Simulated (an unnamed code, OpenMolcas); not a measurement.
# How basis sets differ on C3H2F4 (2,3,3,3-tetrafluoropropene)

The species is C3H2F4 (9 atoms), meant as a singlet with charge 0. SMILES: `C=C(F)C(F)(F)F`. The shape is that of a PBE0-D4/def2-TZVP optimisation.

Quantity: the dipole moment, in D. The values are calculated.

```tsv
level	kind	program	value (D)
HF/ANO-L-MB	Hartree–Fock	OpenMolcas	2.28
HF/ANO-R0 (sfX2C)	Hartree–Fock	OpenMolcas	0.64
HF/ANO-RCC-MB (DKH2)	Hartree–Fock	OpenMolcas	2.94
HF/STO-3G	Hartree–Fock	OpenMolcas	1.37
HF/3-21G	Hartree–Fock	unnamed code	2.76
HF/def2-SVP	Hartree–Fock	unnamed code	2.56
```

The values span 0.64 to 2.94 D. Magnitudes only. Sets without polarisation functions give poor dipoles.
